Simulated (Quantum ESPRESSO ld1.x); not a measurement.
Values are calculated unless marked as measured or tabulated.
Species: the fermium ion Fm12+. Configuration: [Hg] 5f6 6p2 (the NIST ground configuration). Level of theory: Dirac Kohn-Sham, PBEsol, spin-unpolarised, spherical densities, point nucleus; open shells are shared between the two j in proportion to 2j + 1 (ld1.x of Quantum ESPRESSO 7.5).

Unscreened Slater integrals over Kohn-Sham orbitals (cm^-1). Large and small components are both included.

integral          value
F0(6p3/2,6p3/2)  148870
F2(6p3/2,6p3/2)   82266
F0(6p3/2,5f7/2)  170410
F2(6p3/2,5f7/2)   73713
G2(6p3/2,5f7/2)   36019
G4(6p3/2,5f7/2)   29424
F0(6p3/2,5f5/2)  171030
F2(6p3/2,5f5/2)   73063
G2(6p3/2,5f5/2)   34628
G4(6p3/2,5f5/2)   28484
F0(6p3/2,6p1/2)  156390
G2(6p3/2,6p1/2)   79542
F0(6p3/2,6s1/2)  159930
G1(6p3/2,6s1/2)   95320
F0(5f7/2,5f7/2)  221660
F2(5f7/2,5f7/2)  114720
F4(5f7/2,5f7/2)   76882
F6(5f7/2,5f7/2)   57240
F0(5f7/2,5f5/2)  223320
F2(5f7/2,5f5/2)  115490
F4(5f7/2,5f5/2)   77375
G2(5f7/2,5f5/2)  115260
G4(5f7/2,5f5/2)   77248
G6(5f7/2,5f5/2)   57512
F0(5f7/2,6p1/2)  184720
G4(5f7/2,6p1/2)   41475
F0(5f7/2,6s1/2)  192200
G3(5f7/2,6s1/2)   53816
F0(5f5/2,5f5/2)  225030
F2(5f5/2,5f5/2)  116330
F4(5f5/2,5f5/2)   77939
F0(5f5/2,6p1/2)  185520
G2(5f5/2,6p1/2)   52027
F0(5f5/2,6s1/2)  193120
G3(5f5/2,6s1/2)   52447
F0(6p1/2,6p1/2)  166070
F0(6p1/2,6s1/2)  170730
G1(6p1/2,6s1/2)  119010
F0(6s1/2,6s1/2)  175980

The run behind this took 0.87 s on one thread (processor not recorded).
